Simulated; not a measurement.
Results of a calculation; reference values are marked as such.
Correlation energies from several functionals, in hartree. Species: Cd46+ [He]; B+ [He] 2s2; B3+ [He]; H 1s1; Al+ [Ne] 3s2. Code: a radial shooting solver on a logarithmic mesh with Libxc functionals. Model: non-relativistic Kohn-Sham, exchange-only LDA, spin-polarised, spherical densities, point nucleus. Every spin shell is full or empty, so the densities are truly spherical. Functionals are evaluated on that one density, not self-consistently.

PW92: Cd46+ -0.29455; B+ -0.25107; B3+ -0.16211; H -0.021565; Al+ -0.92940
VWN5: Cd46+ -0.29521; B+ -0.25203; B3+ -0.16298; H -0.021526; Al+ -0.93379
PZ: Cd46+ -0.29609; B+ -0.25087; B3+ -0.16141; H -0.021704; Al+ -0.92699
Chachiyo: Cd46+ -0.29366; B+ -0.24545; B3+ -0.15896; H -0.021607; Al+ -0.91208
PBEsol: Cd46+ -0.063103; B+ -0.11213; B3+ -0.059412; H -0.0075997; Al+ -0.49926
LYP: Cd46+ -0.050088; B+ -0.10672; B3+ -0.049864; H 0; Al+ -0.48121
PW91: Cd46+ -0.075618; B+ -0.10208; B3+ -0.055172; H -0.0062563; Al+ -0.46458
AM05: Cd46+ -0.25657; B+ -0.21999; B3+ -0.14128; H -0.018837; Al+ -0.83614
OP (B88): Cd46+ -0.083261; B+ -0.11195; B3+ -0.069092; H 0; Al+ -0.46271
revTPSS: Cd46+ -0.050997; B+ -0.098274; B3+ -0.049749; H 0; Al+ -0.43886
Tao-Mo: Cd46+ -0.033590; B+ -0.069979; B3+ -0.032186; H 0; Al+ -0.38138

Run times: 5 timed runs behind this took 0.09 to 0.16 s of wall time each (median 0.1 s), on one thread (processor not recorded).
